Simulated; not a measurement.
Reactions of C2H6BN, SMILES `BN=CC`.

Calculated with an electronic-structure code (gas phase, PBE0-D4/def2-TZVP geometries, no zero-point term in ΔE). CCSD(T)/CBS adds triple-zeta CCSD(T) − MP2 to the extrapolated MP2 energy (def2 sets, frozen cores). Double bonds are as drawn, so ΔE can hold a change between cis and trans. DFT in def2-TZVPP. Elements past krypton have def2 core potentials. For As, Br, Ga, Ge, In, Te outer-core shells are correlated without core-valence functions, which leaves a few kJ/mol of doubt a bond. Scalar relativity is left out up to krypton. Each species was taken in one conformer, which may not be the lowest. Close contacts that the SMILES don't draw, and that count in the energies: Br···B 2.40 Å in `B[SiH](Br)N=C`.

| reaction | CCSD/CBS(def2) (kJ/mol) | MP2/CBS(def2) (kJ/mol) | PBE0-D4 (kJ/mol) | ωB97M-V (kJ/mol) | CCSD(T)/CBS(def2) (kJ/mol) |
| --- | --- | --- | --- | --- | --- |
| `BN=CC` + `C=N[SiH2]Br` → `B[SiH](Br)N=C` + `CC=N` | 133 | 133 | 124 | 132 | 129 |
| `BN=CC` + `C[SiH](F)Cl` → `B[SiH](F)Cl` + `C/C=N/C` | 212 | 223 | 220 | 223 | 214 |
| `BN=CC` → `BCN=C` | 153 | 159 | 165 | 159 | 156 |
| `BN=CC` + `BC([SiH3])[SiH2]Cl` → `BC(B)[SiH3]` + `C/C=N\[SiH2]Cl` | 58 | 57 | 66 | 61 | 59 |
| `BN=CC` + `C1O[AsH][SiH2]1` → `BC1O[AsH][SiH2]1` + `CC=N` | 98 | 96 | 98 | 97 | 95 |
| `BN=CC` → `BNC=C` | -26 | -26 | -17 | -21 | -24 |
| `BN=CC` + `[OH][In]([SH])[SH]` → `C[O][In]([SH])[SH]` + `BN=C` | 86 | 93 | 87 | 86 | 86 |
| `BN=CC` + `N[SiH2][TeH]` → `B[Te][SiH2]N` + `CC=N` | 46 | 41 | 55 | 57 | 44 |
| `BN=CC` + `[OH][GaH][GeH3]` → `[BH2][GaH][OH]` + `C/C=[N]\[GeH3]` | 182 | 185 | 203 | 193 | 184 |
| `BN=CC` + `CC(=N)[SiH3]` → `C/N=C(\C)[SiH3]` + `BN=C` | 53 | 53 | 54 | 53 | 52 |

Largest T1 diagnostic: 0.016, for `BN=C`.

Wall times of runs on species here (7 to 14 atoms): PBE0-D4/def2-TZVPP single point (24 runs), 1.1 to 6 s each; wB97M-V/def2-TZVPP single point (24 runs), 3.6 to 21 s each; PBE0-D4/def2-TZVP relaxation (24 runs), 8 s to 3.5 min each; CCSD(T)/def2-TZVPP single point (24 runs), 12 s to 7.9 min each. They ran on 2 to 4 threads of various AMD EPYC, Arm Neoverse and Intel Xeon processors (where recorded). Some hosts were shared, so the times are rough. The program was a development build.
